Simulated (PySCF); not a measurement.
# Correlation energy of Rn³⁺ (radon, charge +3)

[Xe] 4f14 5d10 6s2 6p3, high-spin 4S determinant. Computed with PySCF 2.14 in def2-TZVPPD with the def2 core potential (60 electrons) (7s6p4d2f, 59 functions), with a scalar-relativistic core potential. Frozen: 5s2 5p6 5d10; 5 electrons correlated.

| level | correlation energy (mhartree) |
| --- | --- |
| CCSD | -64.53 |
| (T) | -1.25 |
| CCSD(T) | -65.78 |

Diagnostics: T1 = 0.0020, D1 = 0.0042, largest double amplitude 0.037.

Spin-orbit coupling is strong in this species (close to jj coupling), so the high-spin LS determinant is a model state, not a physical level.

Cost of the coupled-cluster step: roughly 1.9 core-seconds, for 5 correlated electrons.

Spin-orbit coupling is strong in this species, so the high-spin LS determinant is a model state.
